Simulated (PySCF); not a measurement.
## Spinor energies of No(75+) (nobelium, charge +75)

Start: [Ar] 3d9; 3d3/2 filled at m_j = -3/2, -1/2, +1/2, +3/2; 3d5/2 filled at m_j = -3/2, -1/2, +1/2, +3/2, +5/2. Calculated with PySCF 2.14 in an uncontracted even-tempered set (15 s from 29 bohr⁻², ratio 2.8; 13 p from 38 bohr⁻², ratio 2.8; 8 d from 38 bohr⁻², ratio 2.8; 3 f from 130 bohr⁻², ratio 3): generalised Hartree-Fock with the X2C-1e Hamiltonian and a Gaussian nucleus; one run each with spin-orbit coupling (SO) switched off, then screened by Boettger's factors.

| spinor shell | electrons | ε, spin-free (eV) | ε, screened SO (eV) | weight of nominal j (screened SO) | rms radius, screened SO (bohr) |
| --- | --- | --- | --- | --- | --- |
| 1s1/2 | 2 | -155837.5 | -155687.2 | 1.000 | 0.0129 |
| 2s1/2 | 2 | -34890.7 | -34843.7 | 1.000 | 0.0524 |
| 2p1/2 | 2 | -28990.3 | -33917.2 | 1.000 | 0.0434 |
| 2p3/2 | 4 | -28990.3 | -27395.1 | 1.000 | 0.0542 |
| 3s1/2 | 2 | -12829.9 | -12816.5 | 1.000 | 0.132 |
| 3p1/2 | 2 | -11175.5 | -12416.1 | 1.000 | 0.124 |
| 3p3/2 | 4 | -11175.5 | -10758.3 | 1.000 | 0.145 |
| 3d3/2 | 4 | -10009.0 | -10198.9 | 1.000 | 0.123 |
| 3d5/2 | 5 | -10009.0 | -9879.0 | 1.000 | 0.128 |

```tsv
quantity	spin-free	screened SO
E (hartree)	-30779.96070	-30954.17607
M_J	5/2	5/2
⟨J²⟩	8.750	8.750
⟨L²⟩	6.000	6.282
⟨S²⟩	0.750	1.033
```

Each row is a mean over spinors that exchange with the open shell spreads, by up to 39.087 eV (3p3/2).

Breit and QED terms are absent; they matter most for the inner s and p1/2 levels.

Densities and radii are taken from the X2C orbitals without a picture-change correction, which distorts them close to the nucleus.

Without spin-orbit coupling the j labels of p, d and f shells carry no meaning; the spin-free column gives the mean over the occupied spinors of each nl shell.
